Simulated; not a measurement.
Ti II, 21 electrons, occupied as [Ar] 3d2 4s1 (the NIST ground configuration).

Method: scalar-relativistic Kohn-Sham, Wu-Cohen GGA, spin-unpolarised, spherical densities, finite nucleus; Fermi nuclear charge, rms radius 3.5921 fm; computed with a radial shooting solver on a logarithmic mesh with Libxc functionals.

Energy parts (hartree):
| part | energy |
|---|---|
| total | -852.93228 |
| kinetic | 860.11786 |
| electron-nucleus | -2022.82901 |
| Hartree | 351.17257 |
| exchange-correlation | -41.39369 |

Orbitals (lengths in bohr, moments of r in powers of bohr; <r^-3> diverges for s and p1/2; r(max) is where P^2 peaks):
| orbital | occ. | eigenvalue (hartree) | <r^4> | r(max) | <r^2> | <r^-3> |
|---|---|---|---|---|---|---|
| 1s | 2 | -179.1316 | 0.0001094 | 0.04557 | 0.006518 | - |
| 2s | 2 | -19.98468 | 0.02757 | 0.2690 | 0.1251 | - |
| 2p | 6 | -16.59371 | 0.02221 | 0.2194 | 0.1038 | 264.7 |
| 3s | 2 | -2.56426 | 2.233 | 0.8694 | 1.172 | - |
| 3p | 6 | -1.69453 | 3.401 | 0.9014 | 1.390 | 30.48 |
| 3d | 2 | -0.41901 | 23.34 | 0.9766 | 3.015 | 2.033 |
| 4s | 1 | -0.37987 | 205.5 | 2.750 | 11.46 | - |

The highest occupied level is 4s at -10.337 eV. For comparison, the ionisation energy in NIST's Atomic Spectra Database is 13.576 eV (measured). In exact Kohn-Sham theory the highest level is minus the ionisation energy, but local and semilocal functionals leave it too shallow, through self-interaction and a potential that decays too fast; potentials with the right tail come closer.

Beside tabulated values, note that spin-unpolarised runs miss the spin-polarisation part of the exchange energy of open shells.

Run time: the run behind this needed 0.11 s of wall time on one thread (processor not recorded).
